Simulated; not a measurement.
Computed with an electronic-structure code on PBE0-D4/def2-TZVP structures; ΔE is electronic, products minus reactants. CBS: MP2 limit from def2 TZ/QZ plus the TZ coupled-cluster correction, frozen cores. DFT in def2-TZVPP. B3LYP here is the variant with VWN-RPA as its local correlation; programs differ in this.

Consider the isomerisation: `CC1[SiH2]C[SiH2]1` → `C[SiH]1C[SiH2]C1`.

Is it downhill or uphill in electronic energy at CCSD(T)/CBS, and by how much? (Best estimate.)

The program gave: Downhill: ΔE = -58.6 kJ/mol.

What do these levels give: r2SCAN-D4, PBE0-D4, B3LYP-D4, PBE0, B3LYP, HF/def2-TZVPP, MP2/def2-TZVPP, SCS-MP2/def2-TZVPP, CCSD/def2-TZVPP, MP2/def2-QZVPP, SCS-MP2/def2-QZVPP, CCSD/CBS(def2)? (An estimate is asked.)

The calculation gave: r2SCAN-D4 -62.3, PBE0-D4 -58.2, B3LYP-D4 -57.5, PBE0 -59.0, B3LYP -59.1, HF/def2-TZVPP -57.2, MP2/def2-TZVPP -59.3, SCS-MP2/def2-TZVPP -56.5, CCSD/def2-TZVPP -57.7, MP2/def2-QZVPP -60.0, SCS-MP2/def2-QZVPP -57.3, CCSD/CBS(def2) -58.8 kJ/mol.

Largest T1 diagnostic among the species: 0.011.

Wall times of runs on species here (15 atoms): PBE0-D4/def2-TZVPP single point (2 runs), 3.2 to 3.7 s each; CCSD(T)/def2-TZVPP single point (2 runs), 3.4 to 9.5 min each. They ran on 4 threads of AMD EPYC 7B13 or Intel Xeon 6975P-C. The hosts were shared, and the program was a development build.
